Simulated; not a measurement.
Consider the atomization: `B/C=C(/B)CF` → 2 B• + 3 C• + F• + 7 H•.

Program: an electronic-structure code. Geometries: PBE0-D4/def2-TZVP. ΔE: electronic, gas phase. CCSD(T)/CBS adds triple-zeta CCSD(T) − MP2 to the extrapolated MP2 energy (def2 sets, frozen cores). This one scheme is used for every species, atoms too. DFT in def2-TZVPP. No spin–orbit coupling; open shells (•) take unrestricted orbitals. Spin–orbit coupling would lower the free atoms: a little for B, C, F. One conformer a species, not always the lowest. Close contacts that the SMILES don't draw, and that count in the energies: F···B 1.81 Å in `B/C=C(/B)CF`.

Task: What is ΔE at CCSD(T)/CBS? (An estimate is asked.)

Result: The calculation gave: +52.69 eV.

Task: What do these levels give: r2SCAN-D4, PBE0-D4, PBE, MP2/def2-QZVPP, SCS-MP2/def2-QZVPP, CCSD/CBS(def2)? (Estimate.)

Result: The calculation gave: r2SCAN-D4 53.42, PBE0-D4 53.47, PBE 54.07, MP2/def2-QZVPP 53.26, SCS-MP2/def2-QZVPP 52.91, CCSD/CBS(def2) 51.93 eV.

Largest T1 diagnostic among the species: 0.014.

In def2-TZVPP, CCSD(T) changes the Hartree–Fock value by +11.34 eV (the triples alone add +0.76 eV) and MP2 changes it by +12.37 eV; breaking electron pairs costs correlation energy, which Hartree–Fock lacks. The D4 term adds +0.42 eV with B3LYP and +0.22 eV with PBE0; it sums over pairs of atoms, weighted by their polarisabilities, and B3LYP, whose exchange is more repulsive, gets the larger term.

B3LYP here is the variant with VWN-RPA as its local correlation; programs differ in this.

For atomizations the MP2-based limit and the directly extrapolated one differ by several kJ/mol either way, and by 10 to 25 for some Ge, Se and Sn compounds, so smaller differences from it don't rank the levels.

Wall-clock times of runs on species here (13 atoms): PBE0-D4/def2-TZVPP single point, 3.7 s; r2SCAN-D4/def2-TZVPP single point, 6 s; PBE0-D4/def2-TZVP relaxation, 36 s; MP2/def2-QZVPP single point, 37 s; CCSD(T)/def2-TZVPP single point, 5.2 min. They ran on 4 threads of Arm Neoverse V1. The hosts were shared, so the times are rough. The program was a development build.
